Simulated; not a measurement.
Reactions of CH6N2SeSi, SMILES `N=C(N)[Se][SiH3]`.

Gas-phase electronic energies from the program, PBE0-D4/def2-TZVP geometries. CCSD(T)/CBS is the MP2 limit (def2-TZVPP, def2-QZVPP) plus CCSD(T) − MP2 in def2-TZVPP, frozen cores. This one scheme is used for every species. Functionals use def2-TZVPP. For Ge, Se outer-core shells are correlated without core-valence functions, which leaves a few kJ/mol of doubt a bond. Scalar relativity is left out up to krypton. Each species was taken in one conformer, which may not be the lowest.

```tsv
reaction	CCSD(T)/CBS(def2) (kJ/mol)
`N=C(N)[Se][SiH3]` + CH₃SH → `[SiH3]CS` + `N=C(N)[SeH]`	?
`N=C(N)[Se][SiH3]` + `[OH][Ge][Cl]` → `[SiH3][O][Ge][Cl]` + `N=C(N)[SeH]`	-33
`N=C(N)[Se][SiH3]` + `[CH3][GeH2][Cl]` → `N=C(N)[SeH]` + `[SiH3][CH2][GeH2][Cl]`	61
`N=C(N)[Se][SiH3]` + H₂O → `N=C(N)O` + `[SiH3][SeH]`	0
`N=C(N)[Se][SiH3]` + `N=C(O)[SiH3]` → `N=C([SiH3])O[SiH3]` + `N=C(N)[SeH]`	-19
`N=C(N)[Se][SiH3]` + HCl → `N=C(N)Cl` + `[SiH3][SeH]`	?
`N=C(N)[Se][SiH3]` + `CCCF` → `FC[Se][SiH3]` + `CCC(=N)N`	14
`N=C(N)[Se][SiH3]` + `CB(C)O` → `CB(C)O[SiH3]` + `N=C(N)[SeH]`	-18
`N=C(N)[Se][SiH3]` + `CCSC` → `CC[Se][SiH3]` + `CSC(=N)N`	-2
`N=C(N)[Se][SiH3]` + `C[SiH2][SiH2]O` → `O[SiH2][Se][SiH3]` + `C[SiH2]C(=N)N`	?
```

(1) Fill in the missing values. (Best estimate.)

Largest T1 diagnostic: 0.014, for `N=C(O)[SiH3]`.

## Answers

(1) Computed: `N=C(N)[Se][SiH3]` + CH₃SH → `[SiH3]CS` + `N=C(N)[SeH]`: +68.3 kJ/mol; `N=C(N)[Se][SiH3]` + HCl → `N=C(N)Cl` + `[SiH3][SeH]`: +12.4 kJ/mol; `N=C(N)[Se][SiH3]` + `C[SiH2][SiH2]O` → `O[SiH2][Se][SiH3]` + `C[SiH2]C(=N)N`: -102.2 kJ/mol.

Wall times of runs on species here (2 to 14 atoms): PBE0-D4/def2-TZVPP single point (26 runs), 0.2 to 14 s each; MP2/def2-QZVPP single point (22 runs), 7.5 to 68 s each; PBE0-D4/def2-TZVP relaxation (25 runs), 0.65 s to 5 min each; PBE0-D4/def2-TZVP vibrational analysis (18 runs), 0.8 s to 5.7 min each. They ran on 2 to 4 threads of various AMD EPYC, Arm Neoverse and Intel Xeon processors (where recorded). Some hosts were shared, and the program was a development build.
